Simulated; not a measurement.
All-electron atom: Hs in [Rn] 5f14 6d(3/2: 4, 5/2: 2) 7s2.

Method: Dirac Kohn-Sham, PBE, spin-unpolarised, spherical densities, point nucleus; computed with a radial shooting solver on a logarithmic mesh with Libxc functionals.

Energy parts (eV):
part                       energy
total                 -1169137.05
kinetic                1633071.25
electron-nucleus      -3206071.99
Hartree                 421679.93
exchange-correlation    -17816.23

Orbitals (lengths in bohr, moments of r in powers of bohr; r(max) is where P^2 peaks):
| orbital | occ. | eigenvalue (eV) | r(max) | <1/r> |
|---|---|---|---|---|
| 1s1/2 | 2 | -174495.9 | 0.005743 | 173.9 |
| 2s1/2 | 2 | -34830.57 | 0.03694 | 45.85 |
| 2p1/2 | 2 | -33701.28 | 0.02477 | 45.50 |
| 2p3/2 | 4 | -24834.24 | 0.03612 | 27.52 |
| 3s1/2 | 2 | -9223.316 | 0.1060 | 16.13 |
| 3p1/2 | 2 | -8721.445 | 0.09702 | 15.95 |
| 3p3/2 | 4 | -6594.348 | 0.1191 | 11.16 |
| 3d3/2 | 4 | -5874.631 | 0.09032 | 11.06 |
| 3d5/2 | 6 | -5496.544 | 0.09581 | 10.30 |
| 4s1/2 | 2 | -2572.379 | 0.2348 | 6.859 |
| 4p1/2 | 2 | -2338.501 | 0.2298 | 6.716 |
| 4p3/2 | 4 | -1741.567 | 0.2706 | 5.085 |
| 4d3/2 | 4 | -1395.569 | 0.2567 | 4.917 |
| 4d5/2 | 6 | -1296.011 | 0.2674 | 4.647 |
| 4f5/2 | 6 | -840.8968 | 0.2199 | 4.427 |
| 4f7/2 | 8 | -812.0763 | 0.2244 | 4.326 |
| 5s1/2 | 2 | -636.7322 | 0.4708 | 3.143 |
| 5p1/2 | 2 | -536.4530 | 0.4777 | 3.018 |
| 5p3/2 | 4 | -371.0982 | 0.5558 | 2.387 |
| 5d3/2 | 4 | -230.1539 | 0.5786 | 2.177 |
| 5d5/2 | 6 | -206.4187 | 0.6014 | 2.065 |
| 6s1/2 | 2 | -103.9916 | 0.9531 | 1.354 |
| 6p1/2 | 2 | -70.7016 | 1.013 | 1.229 |
| 5f5/2 | 6 | -44.0046 | 0.6646 | 1.647 |
| 6p3/2 | 4 | -40.2162 | 1.218 | 0.9537 |
| 5f7/2 | 8 | -39.5242 | 0.6783 | 1.602 |
| 7s1/2 | 2 | -7.6145 | 2.357 | 0.4568 |
| 6d3/2 | 4 | -5.9884 | 1.547 | 0.6513 |
| 6d5/2 | 2 | -4.1221 | 1.656 | 0.5915 |

The highest occupied level is 6d5/2 at -4.122 eV. For comparison, the ionisation energy in NIST's Atomic Spectra Database is 7.6 eV (semi-empirical). In exact Kohn-Sham theory the highest level is minus the ionisation energy, but local and semilocal functionals leave it too shallow, through self-interaction and a potential that decays too fast; potentials with the right tail come closer. Summed over all electrons, <r^2> = 83.14 bohr^2, which gives a Langevin (diamagnetic) susceptibility term of -65.8 x 10^-6 cm^3/mol. The density falls to 0.001 e/bohr^3 at r = 4.63 bohr.

Beside tabulated values, note that spin-unpolarised runs miss the spin-polarisation part of the exchange energy of open shells.

Cost: the run behind this took 0.34 s (wall time) on one thread (processor not recorded).
